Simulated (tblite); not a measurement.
Record of a relaxation.

C6H9GeNSi.
Numbering: `[N:1]#[C:2][C:3]1=[CH:4][Ge@H:5]([CH2:6][SiH3:7])[CH:8]=[CH:9]1` (hydrogens: H10 on C4; H11 on Ge5; H12, H13 on C6; H14, H15, H16 on Si7; H17 on C8; H18 on C9)

Computed with GFN2-xTB (tblite), gas phase: L-BFGS steps from a force-field or distance-geometry start until the largest atomic force falls under 0.01 eV/Å. 11 of its 78 geometries are shown.

Step 0: E = -649.9267 eV, largest atomic force 1.700 eV/Å
```
atom  x, y, z in Å  |  force x, y, z in eV/Å
N1      3.880    1.518   -1.241   -1.345  -0.828   0.630
C2      2.988    0.947   -0.768    0.687   0.398   0.019
C3      1.910    0.220   -0.155    0.788   0.803  -0.214
C4      1.155   -0.628   -0.855    0.081  -0.493  -0.771
Ge5    -0.205   -1.392    0.255   -0.379  -0.998  -0.029
C6     -1.995   -0.827   -0.292   -0.851  -0.758   0.112
Si7    -2.042    1.029   -0.540   -0.238   0.772   0.062
C8      0.505   -0.327    1.668   -0.439  -0.192   1.102
C9      1.537    0.393    1.258    0.309   0.248  -0.007
H10     1.295   -0.866   -1.891    0.310   0.192  -0.266
H11    -0.046   -2.917    0.472   -0.084   0.400  -0.095
H12    -2.266   -1.333   -1.237   -0.023   0.112   0.596
H13    -2.721   -1.109    0.509    0.453   0.041  -0.753
H14    -1.683    1.699    0.718   -0.042  -0.037  -0.065
H15    -3.401    1.435   -0.940    0.141  -0.089   0.040
H16    -1.087    1.410   -1.572    0.089   0.041  -0.137
H17     0.109   -0.306    2.676    0.275   0.205  -0.027
H18     2.059    1.061    1.923    0.270   0.181  -0.198
```

Step 8: E = -650.1090 eV, largest atomic force 0.190 eV/Å
```
atom  x, y, z in Å  |  force x, y, z in eV/Å
N1      3.834    1.495   -1.221   -0.096  -0.025   0.140
C2      2.969    0.941   -0.708    0.086   0.054  -0.160
C3      1.894    0.215   -0.154    0.076  -0.014   0.075
C4      1.186   -0.664   -0.889   -0.065   0.002   0.003
Ge5    -0.213   -1.415    0.252   -0.043  -0.028   0.034
C6     -2.022   -0.829   -0.296   -0.006  -0.025  -0.009
Si7    -2.048    1.062   -0.542   -0.039  -0.080   0.010
C8      0.514   -0.344    1.718    0.001   0.016  -0.044
C9      1.532    0.388    1.262    0.065  -0.009  -0.060
H10     1.371   -0.825   -1.941    0.089   0.020   0.114
H11    -0.063   -2.911    0.460   -0.059   0.018  -0.030
H12    -2.303   -1.350   -1.207    0.018   0.020  -0.083
H13    -2.735   -1.136    0.465   -0.027   0.034   0.075
H14    -1.688    1.707    0.725   -0.026   0.003  -0.046
H15    -3.407    1.433   -0.942    0.004   0.022  -0.004
H16    -1.084    1.418   -1.586   -0.035   0.015   0.015
H17     0.154   -0.265    2.730    0.073  -0.019   0.036
H18     2.101    1.086    1.863   -0.014  -0.005  -0.068
```

Step 15: E = -650.1194 eV, largest atomic force 0.092 eV/Å
```
atom  x, y, z in Å  |  force x, y, z in eV/Å
N1      3.835    1.516   -1.198   -0.042  -0.028   0.054
C2      2.971    0.934   -0.715   -0.005   0.041  -0.002
C3      1.898    0.206   -0.155    0.058  -0.013   0.020
C4      1.182   -0.672   -0.883    0.053   0.039   0.001
Ge5    -0.224   -1.415    0.259    0.057   0.070  -0.015
C6     -2.032   -0.834   -0.297    0.003  -0.001   0.007
Si7    -2.061    1.053   -0.545   -0.031   0.016  -0.002
C8      0.524   -0.343    1.720    0.051   0.016   0.008
C9      1.543    0.386    1.259    0.011   0.024  -0.058
H10     1.404   -0.828   -1.927   -0.040  -0.065   0.018
H11    -0.089   -2.912    0.448   -0.031  -0.026   0.002
H12    -2.305   -1.349   -1.216   -0.001  -0.007   0.014
H13    -2.745   -1.133    0.468   -0.019  -0.006  -0.014
H14    -1.700    1.708    0.713   -0.012   0.011   0.027
H15    -3.413    1.440   -0.945   -0.041   0.002  -0.013
H16    -1.099    1.421   -1.583    0.007   0.003  -0.036
H17     0.190   -0.267    2.740    0.007  -0.021   0.009
H18     2.113    1.095    1.846   -0.025  -0.056  -0.020
```

Step 23: E = -650.1254 eV, largest atomic force 0.039 eV/Å
```
atom  x, y, z in Å  |  force x, y, z in eV/Å
N1      3.845    1.546   -1.166   -0.030  -0.010   0.023
C2      2.981    0.945   -0.709    0.012  -0.023   0.000
C3      1.914    0.200   -0.161   -0.015   0.014  -0.009
C4      1.195   -0.682   -0.881    0.013  -0.005  -0.001
Ge5    -0.223   -1.404    0.262   -0.001   0.030   0.001
C6     -2.036   -0.827   -0.295    0.003   0.009  -0.006
Si7    -2.086    1.059   -0.551   -0.009  -0.003   0.001
C8      0.546   -0.347    1.722    0.019   0.011   0.005
C9      1.558    0.385    1.252    0.017  -0.004  -0.021
H10     1.410   -0.872   -1.920   -0.001   0.014   0.000
H11    -0.130   -2.906    0.438    0.007  -0.024   0.017
H12    -2.300   -1.350   -1.212    0.013   0.011  -0.005
H13    -2.754   -1.134    0.463    0.026   0.010   0.010
H14    -1.725    1.713    0.709   -0.021   0.011  -0.009
H15    -3.440    1.442   -0.955    0.003  -0.017   0.003
H16    -1.122    1.422   -1.593   -0.018   0.008  -0.006
H17     0.227   -0.278    2.748   -0.018  -0.001  -0.001
H18     2.131    1.093    1.837    0.001  -0.033  -0.002
```

Step 31: E = -650.1276 eV, largest atomic force 0.039 eV/Å
```
atom  x, y, z in Å  |  force x, y, z in eV/Å
N1      3.846    1.558   -1.142    0.010  -0.003  -0.014
C2      2.984    0.940   -0.706    0.009   0.006   0.007
C3      1.918    0.191   -0.165    0.012   0.005   0.003
C4      1.200   -0.693   -0.884    0.012   0.007   0.010
Ge5    -0.218   -1.401    0.264   -0.015   0.014  -0.015
C6     -2.026   -0.817   -0.296   -0.007   0.002   0.004
Si7    -2.101    1.067   -0.556   -0.007  -0.005  -0.003
C8      0.554   -0.348    1.723   -0.004   0.006  -0.007
C9      1.569    0.377    1.249    0.025  -0.029   0.006
H10     1.412   -0.879   -1.925   -0.006   0.010   0.009
H11    -0.141   -2.903    0.452    0.009  -0.025   0.010
H12    -2.288   -1.342   -1.214   -0.011   0.001   0.017
H13    -2.737   -1.127    0.468   -0.015  -0.004  -0.017
H14    -1.758    1.732    0.704   -0.002   0.008  -0.016
H15    -3.462    1.426   -0.960   -0.003  -0.015   0.000
H16    -1.149    1.434   -1.607   -0.005   0.019   0.007
H17     0.233   -0.279    2.749    0.005   0.003  -0.002
H18     2.156    1.072    1.834   -0.009   0.001   0.000
```

Step 38: E = -650.1287 eV, largest atomic force 0.038 eV/Å
```
atom  x, y, z in Å  |  force x, y, z in eV/Å
N1      3.852    1.562   -1.136    0.025   0.005  -0.019
C2      2.994    0.937   -0.702   -0.009  -0.013   0.003
C3      1.930    0.184   -0.164   -0.001  -0.012  -0.004
C4      1.206   -0.695   -0.884   -0.008  -0.002   0.002
Ge5    -0.217   -1.402    0.263   -0.018   0.031  -0.013
C6     -2.026   -0.813   -0.296    0.004  -0.021   0.002
Si7    -2.113    1.070   -0.561   -0.005  -0.008   0.000
C8      0.559   -0.348    1.721    0.003  -0.013   0.007
C9      1.583    0.364    1.251   -0.017   0.007   0.017
H10     1.411   -0.875   -1.926    0.003   0.002  -0.005
H11    -0.142   -2.904    0.465    0.005   0.015  -0.008
H12    -2.290   -1.338   -1.212    0.000  -0.002   0.005
H13    -2.738   -1.125    0.467    0.006   0.006  -0.008
H14    -1.779    1.750    0.692    0.002   0.001   0.005
H15    -3.481    1.406   -0.964   -0.010  -0.005  -0.005
H16    -1.168    1.454   -1.611   -0.001   0.000  -0.001
H17     0.239   -0.278    2.747    0.002   0.000   0.005
H18     2.170    1.058    1.837    0.018   0.008   0.018
```

Step 46: E = -650.1297 eV, largest atomic force 0.038 eV/Å
```
atom  x, y, z in Å  |  force x, y, z in eV/Å
N1      3.862    1.552   -1.141    0.032   0.000  -0.021
C2      3.007    0.926   -0.700    0.001   0.006   0.023
C3      1.941    0.179   -0.157   -0.006   0.008  -0.010
C4      1.208   -0.686   -0.883   -0.003  -0.004   0.010
Ge5    -0.219   -1.385    0.261   -0.001  -0.006   0.020
C6     -2.030   -0.811   -0.299   -0.003  -0.014   0.008
Si7    -2.131    1.070   -0.566   -0.004   0.007  -0.009
C8      0.565   -0.347    1.725   -0.004   0.003  -0.003
C9      1.597    0.358    1.259   -0.012   0.000   0.001
H10     1.413   -0.868   -1.925    0.000   0.016   0.002
H11    -0.139   -2.886    0.463    0.001  -0.016  -0.007
H12    -2.292   -1.343   -1.212    0.004   0.007  -0.007
H13    -2.739   -1.123    0.465   -0.003  -0.004   0.009
H14    -1.799    1.760    0.682   -0.012  -0.008   0.012
H15    -3.503    1.382   -0.971   -0.013   0.014  -0.002
H16    -1.189    1.468   -1.614    0.004  -0.007  -0.017
H17     0.246   -0.281    2.752    0.005   0.005  -0.008
H18     2.192    1.041    1.850    0.013  -0.006  -0.001
```

Step 54: E = -650.1310 eV, largest atomic force 0.038 eV/Å
```
atom  x, y, z in Å  |  force x, y, z in eV/Å
N1      3.890    1.521   -1.153    0.019   0.004   0.004
C2      3.029    0.917   -0.695   -0.006  -0.015   0.009
C3      1.955    0.183   -0.148   -0.009  -0.002  -0.009
C4      1.211   -0.670   -0.877   -0.010   0.003  -0.008
Ge5    -0.221   -1.368    0.262    0.030  -0.007   0.022
C6     -2.036   -0.807   -0.299    0.004  -0.012   0.001
Si7    -2.160    1.070   -0.578   -0.002   0.015   0.001
C8      0.572   -0.340    1.731    0.002   0.000  -0.004
C9      1.615    0.353    1.270    0.008  -0.020   0.012
H10     1.414   -0.844   -1.921   -0.004   0.007  -0.014
H11    -0.133   -2.872    0.452   -0.002   0.016   0.001
H12    -2.290   -1.344   -1.211   -0.007  -0.010  -0.006
H13    -2.742   -1.125    0.466   -0.006  -0.005  -0.001
H14    -1.839    1.761    0.673   -0.006   0.006   0.003
H15    -3.537    1.364   -0.983    0.005   0.010  -0.003
H16    -1.221    1.474   -1.627   -0.010  -0.010   0.002
H17     0.257   -0.280    2.759    0.006   0.002  -0.015
H18     2.228    1.014    1.867   -0.011   0.017   0.006
```

Step 62: E = -650.1317 eV, largest atomic force 0.023 eV/Å
```
atom  x, y, z in Å  |  force x, y, z in eV/Å
N1      3.914    1.498   -1.150    0.020   0.010   0.005
C2      3.045    0.907   -0.691   -0.001  -0.016   0.003
C3      1.964    0.183   -0.145   -0.007   0.004  -0.002
C4      1.208   -0.656   -0.879    0.002   0.002   0.001
Ge5    -0.221   -1.357    0.263    0.022  -0.006   0.003
C6     -2.039   -0.808   -0.299   -0.009   0.002   0.004
Si7    -2.179    1.068   -0.581   -0.003   0.020  -0.007
C8      0.581   -0.338    1.733   -0.015  -0.002  -0.004
C9      1.629    0.348    1.275   -0.020  -0.001   0.009
H10     1.407   -0.823   -1.924   -0.008   0.002  -0.004
H11    -0.129   -2.861    0.449    0.002   0.009   0.000
H12    -2.288   -1.350   -1.210   -0.001   0.000  -0.003
H13    -2.744   -1.129    0.466   -0.007  -0.008   0.008
H14    -1.867    1.766    0.669    0.002  -0.005  -0.012
H15    -3.554    1.362   -0.991    0.005  -0.009   0.005
H16    -1.245    1.470   -1.636    0.000  -0.003   0.013
H17     0.266   -0.277    2.762    0.006  -0.001  -0.006
H18     2.241    1.006    1.876    0.009   0.003  -0.013
```

Step 69: E = -650.1321 eV, largest atomic force 0.019 eV/Å
```
atom  x, y, z in Å  |  force x, y, z in eV/Å
N1      3.936    1.484   -1.137    0.005  -0.010   0.010
C2      3.058    0.897   -0.686   -0.007   0.017   0.002
C3      1.967    0.184   -0.146    0.003  -0.008  -0.004
C4      1.206   -0.647   -0.882   -0.011   0.004  -0.005
Ge5    -0.220   -1.350    0.262   -0.008  -0.004   0.002
C6     -2.043   -0.810   -0.296   -0.012   0.012  -0.008
Si7    -2.190    1.066   -0.583    0.002   0.005   0.003
C8      0.582   -0.335    1.733    0.011   0.003  -0.001
C9      1.633    0.347    1.275    0.006   0.009  -0.007
H10     1.398   -0.809   -1.929    0.006  -0.005   0.000
H11    -0.123   -2.852    0.448    0.004  -0.007  -0.002
H12    -2.288   -1.352   -1.207   -0.005  -0.005  -0.002
H13    -2.746   -1.136    0.468    0.003   0.002   0.004
H14    -1.879    1.769    0.664    0.001  -0.002  -0.001
H15    -3.567    1.356   -0.994    0.008  -0.012   0.003
H16    -1.254    1.467   -1.636   -0.004  -0.002   0.005
H17     0.272   -0.278    2.762   -0.003   0.006  -0.003
H18     2.250    1.004    1.873    0.001  -0.003   0.007
```

Step 77: E = -650.1324 eV, largest atomic force 0.008 eV/Å
```
atom  x, y, z in Å  |  force x, y, z in eV/Å
N1      3.955    1.471   -1.122   -0.004  -0.002   0.002
C2      3.065    0.895   -0.683    0.007   0.002   0.002
C3      1.967    0.187   -0.149    0.005  -0.005  -0.001
C4      1.202   -0.640   -0.885    0.002  -0.002  -0.001
Ge5    -0.222   -1.345    0.260    0.000  -0.001  -0.003
C6     -2.047   -0.810   -0.295    0.002   0.002   0.001
Si7    -2.196    1.065   -0.583    0.001  -0.005   0.001
C8      0.584   -0.331    1.731   -0.001   0.006   0.001
C9      1.636    0.349    1.272    0.000   0.003  -0.007
H10     1.394   -0.803   -1.933    0.002   0.000   0.001
H11    -0.118   -2.848    0.446    0.001   0.002  -0.004
H12    -2.293   -1.354   -1.206   -0.003   0.000   0.004
H13    -2.748   -1.137    0.471    0.001   0.003   0.001
H14    -1.886    1.771    0.662   -0.003  -0.004   0.000
H15    -3.574    1.346   -0.995    0.003   0.001   0.001
H16    -1.260    1.465   -1.635   -0.004   0.002   0.000
H17     0.275   -0.274    2.760   -0.004   0.000   0.004
H18     2.257    1.001    1.872   -0.006  -0.004  -0.001
```

Question: Summarise the path.

Answer: The energy falls by 19.84 kJ/mol from step 0 to step 77; nine tenths of that is first reached at step 9. It falls at every step. The largest force goes from 1.700 to 0.008 eV/Å. Among the bonds Ge5–C8 changes most, from 1.907 to 1.960 Å; the atoms move by 0.137 Å rms after alignment.

What follows is the cost of the whole relaxation. On one thread, Arm Neoverse V1 (aarch64), shared host with 32 logical CPUs at a one-minute load of 20, this took 0.74 s.
